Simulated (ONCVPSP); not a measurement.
# Pseudopotential generation for As: ONCV, LDA (Perdew-Zunger), fully relativistic.

```json
{"Element": "arsenic", "Generator": "ONCVPSP 4.0.1", "Type": "optimised norm-conserving Vanderbilt (ONCV)", "Functional": "LDA (Perdew-Zunger)", "Relativity": "fully relativistic", "Frozen core": "[Ar] 3d10", "Valence charge": "5", "Reference configuration": "4s1.5 4p3.5", "Partial waves": "4s: rc 1.20 bohr, ncon 4, nbas 8, qcut 5.8 1/bohr, 3 projectors, debl 3.5 Ha; 4p: rc 2.20 bohr, ncon 4, nbas 8, qcut 3.6 1/bohr, 2 projectors, debl 3.4 Ha; d scattering state at 0.46 Ha: rc 1.75 bohr, ncon 3, nbas 7, qcut 6 1/bohr, 2 projectors, debl 2.8 Ha", "Local potential": "polynomial inside 1.15 bohr (lpopt 5, dvloc0 4 Ha)", "Core correction": "none"}
```

Open shells are filled in proportion to 2j + 1.

Problem. Does this generation succeed?

Solution. No. ONCVPSP 4.0.1 stopped with "optimize: ERROR ps0norm > uunorm, code will stop": the continuity conditions at rc already need more norm inside rc than the all-electron wave has, so norm conservation cannot be met. It happened in the s channel.

Time and hardware: the ONCVPSP run behind this lasted 0.3 s of wall time on one thread (processor not recorded).
